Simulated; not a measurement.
Results of a calculation; reference values are marked as such.
Valence configurations of Bh (all share [Rn]). Code: a radial shooting solver on a logarithmic mesh with Libxc functionals. Model: scalar-relativistic Kohn-Sham, PBEsol, spin-unpolarised, spherical densities, finite nucleus; Fermi nuclear charge, rms radius 5.97 fm (estimated from 0.836 A^(1/3) + 0.57 fm). Order these by energy: 5f13 6d6 7s2; 5f14 6d4.5 7s2 7p0.5; 5f14 6d5 7s2; 5f14 6d6 7s1; 5f14 6d5 7s1 7p1; 5f12 6d7 7s2; 5f14 6d4 7s2 7p1; 5f14 6d5 7p2; 5f12 6d6 7s2 7p1; 5f13 6d5 7s2 7p1.

Answer. From the lowest, in eV above it: 5f14 6d5 7s2 0.000; 5f14 6d4.5 7s2 7p0.5 1.869; 5f14 6d6 7s1 2.992; 5f14 6d4 7s2 7p1 4.120; 5f14 6d5 7s1 7p1 6.473; 5f14 6d5 7p2 13.415; 5f13 6d6 7s2 34.171; 5f13 6d5 7s2 7p1 39.253; 5f12 6d7 7s2 73.111; 5f12 6d6 7s2 7p1 79.150. NIST lists [Rn] 5f14 6d5 7s2 as the ground configuration; this level of theory agrees among the configurations tried. The energies are those of spherical spin-averaged densities, not of single terms.

Time and hardware: 10 timed runs behind this took 0.22 to 0.38 s of wall time each (median 0.24 s), on one thread (processor not recorded).
